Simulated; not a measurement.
The structure below was handed to an optimiser as a first guess. SbF4 (intended: SMILES [F][Sb]([F])([F])[F]), all coordinates scaled by 0.88.

```xyz
5

Sb     0.1166    -0.3129     0.2826
F      1.6565     0.0911    -0.5278
F      0.1379     1.1392     1.3425
F     -0.6286     0.6470    -0.8576
F     -1.2824    -1.5644    -0.2397
```
Charge 0, spin multiplicity 2.

### Question
Does this structure survive relaxation with PBE0/def2-TZVP with def2 ECPs, unrestricted as run, and what comes out?

### Answer
After 15 energy evaluations the energy has fallen by 33.7 kcal/mol and the intended bonds are there. The end point (C3v): minimum.

Final geometry:
```xyz
5

Sb     0.1459    -0.1919     0.2232
F      1.7925    -0.1911    -0.7453
F     -0.1373     1.0899     1.6106
F     -0.6803     0.8898    -1.0424
F     -1.1208    -1.5966    -0.0461
```

Another start of this set ends 1.54 kcal/mol lower at this level (same bonds; that end against this one: F–Sb 1.86/1.92 against 1.86/1.91 Å; sorted bond angles differing by up to 43°, a see-saw shape; C2v). At the end point <S²> = 0.76. Spin–orbit coupling is left out, which matters for heavy atoms. Bonds are judged by distance (1.2 times the sum of covalent radii, 1.32 for bridging hydrogen, 1.5 where pieces are held stiffly; atoms across a flat four-ring of two O, N, S or halogen bridges, and doubly bridged s-block atoms, are not joined).
